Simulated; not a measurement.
A set of 12 reactions (group exchange), with CCSD(T)/CBS values in kJ/mol:

```tsv
reaction	ΔE
`O[Si](F)([AlH2])CCl` + `C#C[SiH3]` → `C#C[SiH2][AlH2]` + `O[SiH](F)CCl`	3.4
`C#CCOC(=O)C=C` + `[CH3][GeH]([F])[F]` → `C=C[CH2][GeH]([F])[F]` + `C#CCOC=O`	33.8
`[SiH3][SeH]` + `CC(=N)CCl` → `N=C([SiH3])CCl` + `C[SeH]`	101.4
`C=CC(F)F` + `CI` → `C=CCI` + `FCF`	7.7
`CS[SiH](N)O` + `COC=O` → `CO[SiH](N)O` + `CSC=O`	-24.5
`[SiH3][SiH2][SiH2][GeH2][SiH2][GeH3]` + SiH₄ → `[SiH3][SiH2][GeH2][SiH2][GeH3]` + `[SiH3][SiH3]`	9.4
`C[O][In]([SH])[SH]` + `[Cl][SnH3]` → `[CH3][SnH2][Cl]` + `[OH][In]([SH])[SH]`	-100.6
`[SiH3][SiH2][SiH2][GeH2][SiH2][GeH3]` + `[SiH3][SiH3]` → `[SiH3][SiH2][SiH2][GeH2][SiH2][SiH3]` + `[SiH3][GeH3]`	0.2
`[NH2][InH2]` + `CCC` → `C[CH](C)[InH2]` + NH₃	59.4
`BB[SiH2]O` + CH₄ → `BB[SiH2]C` + H₂O	108.2
`C=CCCCCC` + `CCCC` → `C=CCCCCCCCC` + CH₄	4.6
`C[Se][GeH2][BH][InH2]` + CH₃OH → `C[Se][GeH2][OH]` + `C[BH][InH2]`	-88.3
```

Gas-phase electronic energies from the program, PBE0-D4/def2-TZVP geometries. CCSD(T)/CBS is the MP2 limit (def2-TZVPP, def2-QZVPP) plus CCSD(T) − MP2 in def2-TZVPP, frozen cores. This one scheme is used for every species. DFT in def2-TZVPP. B3LYP here is the variant with VWN-RPA as its local correlation; programs differ in this. Elements past krypton have def2 core potentials. For Ge, I, In, Se, Sn outer-core shells are correlated without core-valence functions, which leaves a few kJ/mol of doubt a bond. Scalar relativity is left out up to krypton. Each species was taken in one conformer, which may not be the lowest. Close contacts that the SMILES don't draw, and that count in the energies: Cl···Al 2.57 Å in `O[Si](F)([AlH2])CCl`; H···B 1.34 Å in `BB[SiH2]O`; In···Se 2.97 Å in `C[Se][GeH2][BH][InH2]`.

(1) Give the mean, mean absolute and largest difference (level minus CCSD(T)/CBS, kJ/mol) for: PBE-D4, r2SCAN-D4, B3LYP-D4, PBE, r2SCAN, PBE0, HF/def2-TZVPP, MP2/def2-TZVPP, SCS-MP2/def2-TZVPP, HF/def2-QZVPP, MP2/def2-QZVPP, SCS-MP2/def2-QZVPP, HF/CBS(def2), CCSD/CBS(def2). (Best estimate.)

The largest T1 diagnostic in the set is 0.016, for `CSC=O` (customary mark 0.02).

CCSD(T)/CBS is a level of theory with its own doubt, and the functionals carry their triple-zeta basis error, so these figures describe this set and don't rank the functionals.

Answers

(1) The calculation gave: 
```json
{"level": "PBE-D4", "mean": "1.0", "mean absolute": "3.3", "largest": "10.5"}
{"level": "r2SCAN-D4", "mean": "1.1", "mean absolute": "4.1", "largest": "-14.6"}
{"level": "B3LYP-D4", "mean": "-1.8", "mean absolute": "4.9", "largest": "-16.1"}
{"level": "PBE", "mean": "1.0", "mean absolute": "4.9", "largest": "-12.0"}
{"level": "r2SCAN", "mean": "1.2", "mean absolute": "5.0", "largest": "-16.4"}
{"level": "PBE0", "mean": "1.2", "mean absolute": "4.6", "largest": "-13.2"}
{"level": "HF/def2-TZVPP", "mean": "-3.9", "mean absolute": "17.4", "largest": "-61.8"}
{"level": "MP2/def2-TZVPP", "mean": "-1.4", "mean absolute": "4.1", "largest": "-15.9"}
{"level": "SCS-MP2/def2-TZVPP", "mean": "-2.1", "mean absolute": "3.7", "largest": "-19.7"}
{"level": "HF/def2-QZVPP", "mean": "-4.2", "mean absolute": "17.4", "largest": "-60.9"}
{"level": "MP2/def2-QZVPP", "mean": "-1.0", "mean absolute": "4.1", "largest": "15.3"}
{"level": "SCS-MP2/def2-QZVPP", "mean": "-1.9", "mean absolute": "2.9", "largest": "-16.2"}
{"level": "HF/CBS(def2)", "mean": "-4.2", "mean absolute": "17.3", "largest": "-60.7"}
{"level": "CCSD/CBS(def2)", "mean": "-0.9", "mean absolute": "2.6", "largest": "-10.8"}
```

Wall-clock times of runs on species here (3 to 30 atoms): PBE-D4/def2-TZVPP single point (45 runs), 0.25 to 12 s each on 2 to 6 threads, plus one NVIDIA H100 GPU for 8 of the runs; B3LYP-D4/def2-TZVPP single point (45 runs), 0.25 to 13 s each on 2 to 6 threads, plus one NVIDIA H100 GPU for 8 of the runs; r2SCAN-D4/def2-TZVPP single point (45 runs), 0.45 to 14 s each on 2 to 6 threads, plus one NVIDIA H100 GPU for 8 of the runs; CCSD(T)/def2-QZVPP single point (8 runs), 1.4 to 87 s each on 2 to 4 threads, plus one NVIDIA H100 GPU for one of the runs; PBE0-D4/def2-TZVP relaxation (45 runs), 0.8 s to 3.8 min each on 2 to 6 threads, plus one NVIDIA H100 GPU for 10 of the runs; PBE0-D4/def2-TZVP vibrational analysis (33 runs), 0.8 s to 10 min each on 2 to 4 threads, plus one NVIDIA H100 GPU for 2 of the runs. They ran on various AMD EPYC and Arm Neoverse processors (where recorded). Some hosts and some GPUs were shared, so the times are rough. The program was a development build.
